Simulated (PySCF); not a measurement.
**Removing the step error of a finite difference**

System: C₄H₃S (SMILES [c-]1cccs1), charge -1, singlet, geometry from GFN2-xTB, atoms displaced at random by about 0.03 Å a coordinate. Level: HF/6-31G, gradient run with PySCF. Sums are taken with unrounded values, so a last digit can differ.

Central differences of the energy along x of atom 6 gave a gradient component of 0.000281 Eh/bohr at step 0.05 and 0.000404 Eh/bohr at step 0.2 (atomic units).

**Question.** Extrapolate to zero step.

**Answer.** The leading error of a symmetric difference goes as h², so A(h) = A0 + c h². Then c = (0.000404 - (0.000281))/(0.2² - 0.05²) = 0.00327 (atomic units) and A0 = 0.000281 - c × 0.05² = 0.000273 Eh/bohr. The analytic value from the same program and level is 0.000273 Eh/bohr: the smaller step missed it by 0.000008, the extrapolation by 0.000000.
